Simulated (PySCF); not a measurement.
Cd(iPr)(OMe), C4H10CdO, singlet, at a GFN2-xTB geometry (core potentials on Cd). This geometry is strongly bent at Cd, whereas two-coordinate Cd(II) is normally close to linear, so the results hold for this bent shape and not for the relaxed molecule.

PySCF was given this input:
```python
from pyscf import gto, scf, dft

mol = gto.Mole()
mol.atom = '''
    Cd   -0.523459    0.126844   -0.442434
    C    -0.452782   -1.481303    1.059460
    C    -0.247302   -0.780842    2.395332
    C     0.753866   -2.335822    0.697056
    H    -1.357889   -2.095334    1.087806
    H    -0.052339   -1.513978    3.183439
    H     0.614532   -0.108882    2.343148
    H    -1.131875   -0.205671    2.682957
    H     0.589774   -2.880444   -0.236816
    H     0.949427   -3.070125    1.483986
    H     1.645952   -1.710590    0.594819
    O     1.182883    1.301722   -0.435359
    C     1.525255    2.412325   -1.190577
    H     0.826965    3.254021   -1.046652
    H     2.521490    2.753116   -0.871309
    H     1.582736    2.189426   -2.269322
'''
mol.basis = 'def2-sv(p)'
mol.ecp = {'Cd': 'def2-sv(p)'}
mol.charge = 0
mol.spin = 0
mol.verbose = 4
mol.max_memory = 1800
mol.build()

mf = dft.RKS(mol)
mf.xc = 'r2scan'
mf = mf.density_fit(auxbasis='def2-universal-jkfit')
mf.kernel()
```

Task: What HOMO energy does DF-R2SCAN/def2-SV(P) in PySCF give?

Result: -5.08 eV

Task: What total energy does DF-R2SCAN/def2-SV(P) give?

Result: -401.0535 Eh

Task: Estimate the dipole moment that DF-R2SCAN/def2-SV(P) returns for this input.

Result: 2.37 D

Task: Give the number of basis functions at the level DF-R2SCAN/def2-SV(P).

Result: 114

Task: Estimate the HOMO-LUMO gap that DF-R2SCAN/def2-SV(P) returns for this input.

Result: 2.30 eV
